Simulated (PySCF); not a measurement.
## Steps of a relaxation of [Hf(CN)3]+

[Hf(CN)3]+ (singlet). PySCF 2.14.0, RKS PBE0, Hf def2-SVP with ECP60, C def2-SVP, N def2-SVP; non-relativistic Hamiltonian with scalar-relativistic core potentials where named; density fitting; no spin-orbit coupling. Origin of the start: displaced along the imaginary mode. Columns: position (Å) and force (eV/Å). Energies are counted from the last step; some of the 18 steps are shown. Forces carry noise of the integration grid, about 0.01 to 0.03 eV/Å.

Run from Python with OMP_NUM_THREADS=2. Where DIIS fails, smearing, a level shift and second-order steps follow.
It took 72 s on 2 threads of Arm Neoverse V1, with other jobs on the host, from the converged density of the start.

```xyz
7
step 0  E = 0.292 eV
Hf    0.0000    0.0000   -0.0719     0.00    0.00   -0.05
C     2.1365    0.0000    0.2500     0.59    0.00   -0.21
N     3.3062    0.0000    0.0939    -1.16    0.00    0.22
C    -1.0682    1.8503    0.2500    -0.30    0.51   -0.20
N    -1.6531    2.8633    0.0939     0.58   -1.01    0.22
C    -1.0683   -1.8503    0.2500    -0.30   -0.51   -0.20
N    -1.6531   -2.8633    0.0939     0.58    1.01    0.22
```

```xyz
7
step 6  E = 0.039 eV
Hf    0.0000    0.0000   -0.6473     0.00    0.00    0.10
C     1.9402    0.0000    0.1976     0.06    0.00   -0.11
N     3.1025    0.0000    0.3381    -0.10    0.00    0.07
C    -0.9701    1.6802    0.1976    -0.03    0.04   -0.10
N    -1.5512    2.6868    0.3381     0.05   -0.08    0.07
C    -0.9701   -1.6802    0.1976    -0.03   -0.04   -0.10
N    -1.5513   -2.6868    0.3381     0.05    0.08    0.07
```

```xyz
7
step 11  E = 0.019 eV
Hf    0.0000    0.0000   -0.7695    -0.01    0.00   -0.12
C     1.8953    0.0000    0.1435     0.59    0.00    0.09
N     3.0326    0.0000    0.4329    -0.42    0.00   -0.05
C    -0.9476    1.6414    0.1435    -0.29    0.50    0.09
N    -1.5163    2.6263    0.4329     0.21   -0.36   -0.05
C    -0.9477   -1.6414    0.1435    -0.29   -0.50    0.09
N    -1.5163   -2.6263    0.4329     0.21    0.36   -0.05
```

Task: Where does the relaxation end?

Result: It converges at step 17 in C3v:
```xyz
7
step 17  E = 0
Hf    0.0000    0.0000   -0.8283
C     1.9093    0.0000    0.0805
N     2.9954    0.0000    0.5155
C    -0.9546    1.6535    0.0805
N    -1.4977    2.5941    0.5155
C    -0.9547   -1.6535    0.0805
N    -1.4977   -2.5941    0.5155
```

Task: How did the contacts change?

Result: 
| contact | start (Å) | end (Å) |
| --- | --- | --- |
| Hf1–C2 (CN) | 2.161 | 2.115 |
| Hf1–C4 (CN) | 2.161 | 2.115 |
| Hf1–C6 (CN) | 2.161 | 2.115 |
